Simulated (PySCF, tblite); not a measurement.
C₅H₈P₂Si.
SMILES: `CC1=PC=CP=C1[SiH3]`

Level of theory: B3LYP/def2-SVPD in PySCF (dipole) on a GFN2-xTB geometry, gas phase.

Take the most abundant isotopes and a rigid rotor. 

(1) What are A, B and C (MHz)?

(2) Classify the top.

(3) Is it planar, by Δ = Ic − Ia − Ib?

(4) Give the coordinates in the principal-axis frame, origin at the centre of mass.

(5) Where do the levels up to J = 3 lie, in K?

(6) Which lines would a microwave search look for?

## Answers

(1) Ia = 291.03, Ib = 452.88, Ic = 735.01 u·Å²; 505379 MHz·u·Å²/I gives A = 1737, B = 1116, C = 687.6 MHz.

(2) An asymmetric top. Ray's parameter κ = (2B − A − C)/(A − C) = -0.183; −1 is the prolate and +1 the oblate limit.

(3) Not planar: Δ = Ic − Ia − Ib = -8.90 u·Å². For a rigid frame Δ = −2 Σ m c², so Σ m c² = 4.45 u·Å² lies off the ab plane: 4.44 from hydrogen and 0.01 from heavier atoms. The atom farthest from that plane is 1.23 Å away.

(4) The sense of each axis is arbitrary; atoms in the order of the calculation.
| atom | mass (u) | a (Å) | b (Å) | c (Å) |
| --- | --- | --- | --- | --- |
| C1 | 12.000 | -0.659 | 2.373 | 0.017 |
| C2 | 12.000 | 0.027 | 1.033 | 0.003 |
| P3 | 30.974 | 1.778 | 1.167 | -0.007 |
| C4 | 12.000 | 2.321 | -0.479 | -0.007 |
| C5 | 12.000 | 1.568 | -1.623 | 0.002 |
| P6 | 30.974 | -0.162 | -1.768 | 0.008 |
| C7 | 12.000 | -0.740 | -0.114 | 0.005 |
| Si8 | 27.977 | -2.640 | -0.024 | -0.010 |
| H9 | 1.008 | -1.234 | 2.499 | 0.934 |
| H10 | 1.008 | 0.075 | 3.177 | -0.044 |
| H11 | 1.008 | -1.347 | 2.467 | -0.823 |
| H12 | 1.008 | 3.403 | -0.588 | -0.015 |
| H13 | 1.008 | 2.094 | -2.574 | 0.005 |
| H14 | 1.008 | -3.086 | 0.650 | -1.234 |
| H15 | 1.008 | -3.148 | -1.394 | 0.030 |
| H16 | 1.008 | -3.116 | 0.734 | 1.152 |

(5) Above 0(0,0), as E/k:
J = 1: 1(0,1) 0.087, 1(1,1) 0.116, 1(1,0) 0.137
J = 2: 2(0,2) 0.252, 2(1,2) 0.269, 2(1,1) 0.331, 2(2,1) 0.420, 2(2,0) 0.427
J = 3: 3(0,3) 0.486, 3(1,3) 0.494, 3(1,2) 0.615, 3(2,2) 0.680, 3(2,1) 0.712, 3(3,1) 0.884, 3(3,0) 0.886

(6) The dipole components are |μa| = 0.16 D, |μb| = 0.43 D, |μc| = 0.03 D. The squared components, which scale the intensities, stand as 0.14 : 1.00 : 0.00 (a : b : c). Some lines, for components of 0.1 D or more:

```
type  branch         J(Ka,Kc)    MHz  lower level (cm⁻¹)
   a       Q  3(2,1) ← 3(2,2)    684               0.472
   a       Q  4(2,2) ← 4(2,3)   1667               0.709
   b       Q  2(2,0) ← 2(1,1)   2019               0.230
   a       R  2(1,2) ← 1(1,1)   3179               0.081
   b       R  3(0,3) ← 2(1,2)   4534               0.187
   b       Q  4(2,3) ← 4(1,4)   4836               0.547
   b       R  3(1,3) ← 2(0,2)   5032               0.175
   b       Q  4(4,0) ← 4(3,1)   5412               0.871
   b       Q  4(4,1) ← 4(3,2)   5654               0.863
   b       R  2(2,1) ← 1(1,0)   5897               0.095
   a       R  3(2,1) ← 2(2,0)   5937               0.297
   a       R  4(1,4) ← 3(1,3)   6127               0.343
   b       R  4(1,4) ← 3(0,3)   6275               0.338
   b       R  4(1,3) ← 3(2,2)   6285               0.472
   a       R  4(2,3) ← 3(2,2)   7087               0.472
   a       R  4(3,2) ← 3(3,1)   7445               0.614
   b       R  4(2,3) ← 3(1,2)   8431               0.428
   b       R  4(3,1) ← 3(2,2)  11954               0.472
   b       R  4(2,2) ← 3(1,3)  12629               0.343
   b       R  4(4,0) ← 3(3,1)  13107               0.614
```

Its GFN2-xTB frequencies are all real (lowest 77 cm⁻¹). Zero-point vibration and centrifugal distortion are left out. A rigid rotor knows nothing of internal rotation, which can split or shift real lines.

Cost: one of the runs behind this, the TDDFT B3LYP/def2-SVPD run (16 atoms in its input), took 2.5 min of wall time on one thread (processor not recorded).
